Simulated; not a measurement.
Someone meant to run WB97X/def2-SV(P) on BrCs, triplet, at the geometry of the source list (a higher spin typed on purpose: for a closed-shell molecule this is an excited state) (core potentials on Cs).

Here is a job for the program.
Input:
```yaml
crystal:
  periodic: [false, false, false]
  atoms:
    - {symbol: Cs, position_ang: [-1.02520000, -0.71830000, -0.87230000]}
    - {symbol: Br, position_ang: [1.02520000, 0.71830000, 0.87230000]}
basis:
  gaussian:
    orbitals: def2-SV_P_.json
hamiltonian:
  xc: {name: wB97X}
magnetization: {spin_polarized: true, initial_magnetization: 2}
total_charge: 0.5
```
The basis file holds def2-SV(P) in the JSON format of the Basis Set Exchange.

Output, abridged:

```
Error: invalid value for `total_charge`: a molecule in open space takes a whole number
```

Question: Find the mistake and give the fix.

Answer: The charge isn't a whole number. The program stops before any SCF cycle: `Error: invalid value for 'total_charge': a molecule in open space takes a whole number`. Mend: a whole number.
```diff
 magnetization: {spin_polarized: true, initial_magnetization: 2}
-total_charge: 0.5
```
The mended run converges to -2593.94742 Eh.
